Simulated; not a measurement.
Reaction: SiH2Cl2 (SMILES Cl[SiH2]Cl) → SiHCl2 (SMILES [SiH](Cl)Cl, doublet) + H (doublet) (the H-Si bond breaks)
Each species at its own B3LYP-D3(BJ)/def2-TZVP minimum.

Total energies in hartree. UHF or UKS for unpaired electrons; spin-orbit terms are left out. Correlated methods leave the cores frozen. No relativity. For partners of very few electrons the exact lower level stands in for a higher one.

| species | HF/cc-pV(T+d)Z | CCSD(T)/cc-pV(T+d)Z | HF/cc-pV(Q+d)Z | CCSD(T)/cc-pV(Q+d)Z | CCSD(T)/cc-pV(D+d)Z | CCSDT(Q)/cc-pV(D+d)Z |
|---|---|---|---|---|---|---|
| 1: SiH2Cl2 (dichlorosilane, SMILES Cl[SiH2]Cl) | -1209.26106 | -1209.82762 | -1209.27209 | -1209.88843 | -1209.63540 | -1209.63708 |
| 2: SiHCl2 (SMILES Cl[SiH]Cl, doublet) | -1208.63833 | -1209.17554 | -1208.64894 | -1209.23444 | -1208.98875 | -1208.99063 |
| 3: H (doublet) | -0.49981 | -0.49981 | -0.49995 | -0.49995 | -0.49928 | -0.49928 |

Work out the bond dissociation energy (0 K, harmonic B3LYP-D3(BJ) zero-point energies) in kJ/mol: take Hartree-Fock from cc-pV(Q+d)Z, extrapolate the CCSD(T) correlation energy as X^-3 (X = 3, 4), and add CCSDT(Q) - CCSD(T) in cc-pV(D+d)Z. The further terms named in the bracket sum to -0.00955 hartree. 1 hartree = 2625.5 kJ/mol.


Species 1: correlation (64·(-0.61634) - 27·(-0.56656))/37 = -0.65267; step -0.00168; E1 = -1209.27209 + (-0.65267) + (-0.00168) = -1209.92644
Species 2: correlation (64·(-0.58550) - 27·(-0.53721))/37 = -0.62074; step -0.00188; E2 = -1208.64894 + (-0.62074) + (-0.00188) = -1209.27156
Species 3: correlation (64·(0.00000) - 27·(0.00000))/37 = 0.00000; step +0.00000; E3 = -0.49995 + (0.00000) + (+0.00000) = -0.49995
-1·E1 +1·E2 +1·E3 -0.00955 = 0.14538 hartree = 381.7 kJ/mol.
